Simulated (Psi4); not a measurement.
HO3S, charge +1, singlet, geometry from GFN2-xTB. Base run: PBE0/6-311++G** in Psi4.

Here is a job for Psi4.
```
memory 2 GB

molecule {
1 1
  O    -0.61319824    1.18992875   -0.52105989
  S    -0.12090200   -0.00478382   -0.00062349
  O    -0.79725414   -1.12276981    0.46133612
  O     1.39317081   -0.12325721    0.08327097
  H     2.07268455    0.52532719   -0.17840183
}

set basis 6-311++g**

energy('pbe0')
print_variables()
```

Each row names what was changed in the base input (with any setting that the change needs).

```csv
change,ΔE vs base (µEh),basis functions,orbitals kept,SCF cycles
base,0.0,103,103,9
s_tolerance = 1e-5 (with s_orthogonalization canonical),0.0,103,103,9
puream = off,-2247,107,107,9
s_orthogonalization = partialcholesky,0.0,103,103,9
s_tolerance = 1e-6 (with s_orthogonalization canonical),0.0,103,103,9
s_tolerance = 1e-4 (with s_orthogonalization canonical),0.0,103,103,9
s_tolerance = 1e-2 (with s_orthogonalization canonical),1872,103,99,9
s_tolerance = 1e-3 (with s_orthogonalization canonical),559,103,101,9
s_orthogonalization = symmetric,0.0,103,103,9
```
